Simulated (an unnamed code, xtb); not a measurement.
## Ranking isomers of CH7BrGeSi

4 gas-phase structures of CH7BrGeSi, from a drawn sample of its isomers (lower ones may exist). Each was relaxed with GFN2-xTB; where two conformers were screened, the lower at r2SCAN-D4/def2-SVP is listed:

A. `[CH3][GeH2][SiH2]Br`, a singlet
B. `[CH3][Ge@@H]([SiH3])[Br]`, a singlet
C. `C[Si@@H]([GeH3])Br`, a singlet
D. `C[SiH2][GeH2][Br]`, a singlet

Task: Estimate their order in r2SCAN-D4/def2-SVP energy at these geometries, lowest first.

Result: Calculated order at r2SCAN-D4/def2-SVP: C (0.000), D (0.124), B (0.192), A (0.211) eV. Less than 1 kcal/mol parts B and A, so the order within that pair means little.

Energies above the lowest of each column, in eV; the last columns are at B3LYP/def2-SVP geometries:

```json
{"structure": "C", "GFN2-xTB": "0.424", "HF/STO-3G": "0.000", "r2SCAN-D4/def2-SVP": "0.000", "B3LYP/def2-SVP": "0.000", "CCSD(T)/def2-SVP + ΔMP2/def2-TZVPP": "0.000"}
{"structure": "D", "GFN2-xTB": "0.070", "HF/STO-3G": "0.195", "r2SCAN-D4/def2-SVP": "0.124", "B3LYP/def2-SVP": "0.074", "CCSD(T)/def2-SVP + ΔMP2/def2-TZVPP": "0.136"}
{"structure": "B", "GFN2-xTB": "0.000", "HF/STO-3G": "0.240", "r2SCAN-D4/def2-SVP": "0.192", "B3LYP/def2-SVP": "0.145", "CCSD(T)/def2-SVP + ΔMP2/def2-TZVPP": "0.156"}
{"structure": "A", "GFN2-xTB": "0.284", "HF/STO-3G": "0.199", "r2SCAN-D4/def2-SVP": "0.211", "B3LYP/def2-SVP": "0.185", "CCSD(T)/def2-SVP + ΔMP2/def2-TZVPP": "0.166"}
```

CCSD(T)/def2-SVP + ΔMP2/def2-TZVPP puts C lowest; GFN2-xTB picks B. Flexible structures stand in one conformer each, not always the lowest. ΔMP2 is the change of the MP2 energy from the smaller to the larger basis.

Over these structures GFN2-xTB departs from r2SCAN-D4/def2-SVP by 0.186 eV on average once a common shift is removed. The r2SCAN-D4/def2-SVP energy: about 1.4 s on a shared host (unnamed code).

Hardware for the timed runs behind this: 2 threads of Intel Xeon 6975P-C (Granite Rapids). The machines were shared, and the unnamed code was a development build.
